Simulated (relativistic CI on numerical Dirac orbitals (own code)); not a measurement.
## Line list: Electric-dipole lines, Sg⁸²⁺

These numbers are calculated, not measured: Dirac-Coulomb-Breit CI, KLI orbitals optimised for each configuration, a model potential for QED, unscaled Slater integrals (own radial code, finite nucleus).

Configuration list (outside the closed core [Ne]): 3s2.3p6.3d6, 3s2.3p5.3d7, 3s2.3p4.3d8, 3s.3p6.3d7, 3p6.3d8, 3s.3p5.3d8, 3s2.3p6.3d5.4s, 3s2.3p6.3d5.4p, 3s2.3p4.3d7.4s, 3s2.3p6.3d5.4d, 3s2.3p5.3d6.4s, 3s2.3p6.3d5.4f, 3s2.3p4.3d7.4p, 3s2.3p6.3d4.4s2, 3s2.3p4.3d7.4d, 3s2.3p5.3d6.4p, 3s.3p5.3d7.4s, 3s2.3p6.3d4.4s.4p, 3s2.3p6.3d5.5s, 3s2.3p5.3d5.4s2, 3s.3p6.3d6.4s, 3s2.3p6.3d5.5p, 3s2.3p6.3d5.5f, 3p6.3d7.4s, 3s.3p6.3d6.4p, 3p6.3d7.4p, 3s.3p6.3d5.4s2, 3s2.3p6.3d5.6s, 3p6.3d6.4s2. Levels of other configurations are missing.

```
λ vac (Å)                   Lower                       Upper   A (s⁻¹)        gf  Branching (%)
   2.7732    3s2.3p6.3d6 3F_4 [1]  3s2.3p6.3d5.4p 3F°_4 [322]  5.10e+13  5.30e-01           99.7
   4.6784   3s2.3p6.3d6 3H_5 [20]     3s2.3p5.3d7 3F°_4 [168]  6.03e+13  1.78e+00           41.4
   4.6785   3s2.3p6.3d6 1I_6 [21]     3s2.3p5.3d7 3G°_5 [170]  8.84e+13  3.19e+00           57.2
   4.7087  3s2.3p5.3d7 3I°_7 [51]      3s2.3p4.3d8 3H_6 [215]  1.26e+14  5.45e+00           70.7
   4.7159    3s2.3p6.3d6 3H_6 [6]     3s2.3p5.3d7 3G°_5 [152]  8.58e+13  3.15e+00           62.5
   4.7188    3s2.3p6.3d6 3G_5 [8]     3s2.3p5.3d7 3G°_5 [152]  3.86e+13  1.42e+00           28.1
   4.7262    3s2.3p6.3d6 5D_4 [4]     3s2.3p5.3d7 3F°_4 [151]  4.24e+13  1.28e+00           33.5
   4.7273   3s2.3p6.3d6 1G_4 [12]     3s2.3p5.3d7 3F°_3 [156]  8.19e+13  1.92e+00           60.7
   4.7281    3s2.3p6.3d6 5D_3 [5]     3s2.3p5.3d7 3F°_4 [151]  3.54e+13  1.07e+00           27.9
   4.7456    3s2.3p6.3d6 3G_5 [8]     3s2.3p5.3d7 3F°_4 [151]  3.43e+13  1.04e+00           27.1
   4.7649   3s2.3p6.3d6 1I_6 [21]     3s2.3p5.3d7 3I°_6 [164]  4.88e+13  2.16e+00           79.6
   4.9735  3s2.3p5.3d7 5G°_6 [30]       3s.3p6.3d7 5F_5 [167]  9.19e+13  3.75e+00           61.2
   12.510    3s2.3p6.3d6 3F_4 [1]      3s2.3p5.3d7 3D°_3 [39]  9.67e+12  1.59e+00           91.1
   12.522    3s2.3p6.3d6 5D_4 [4]      3s2.3p5.3d7 3G°_3 [66]  5.43e+12  8.94e-01           65.6
   12.541    3s2.3p6.3d6 3H_6 [6]      3s2.3p5.3d7 3G°_5 [69]  8.63e+12  2.24e+00           81.4
   12.544    3s2.3p6.3d6 3G_5 [8]      3s2.3p5.3d7 3F°_4 [70]  8.49e+12  1.80e+00           82.4
   12.743   3s2.3p6.3d6 1I_6 [21]      3s2.3p5.3d7 1H°_5 [95]  8.01e+12  2.14e+00           85.8
   12.782    3s2.3p6.3d6 3F_4 [1]      3s2.3p5.3d7 3F°_4 [37]  7.86e+12  1.73e+00           98.6
   13.010    3s2.3p6.3d6 5D_3 [5]      3s2.3p5.3d7 3D°_3 [57]  4.81e+12  8.55e-01           90.6
   13.062    3s2.3p6.3d6 3H_6 [6]      3s2.3p5.3d7 3H°_6 [61]  4.81e+12  1.60e+00           96.1
```

Terms are leading LS components. Brackets give the number of a level in order of energy, since labels repeat. The list gives strong lines, with weight on those to low levels, without lines whose two gauges differ by over a factor of 2.5, among the lowest 400 of 9726 levels, so that lines to higher ones, which can be the strongest, are missing. Levels whose partners in the same complex of configurations lie outside the list can be far off, and so can their lines. Rates are taken at the computed energies, electric ones in the length gauge.

At this charge energies of transitions that change n are usually good to better than 1 %, and those within a shell (Δn = 0) to a few per cent.

LS names give the leading component of a level, which can be under half, so a name can repeat, a term be missing and a line seem to break the LS rules.

The run behind this took 23 s on one thread (processor not recorded).
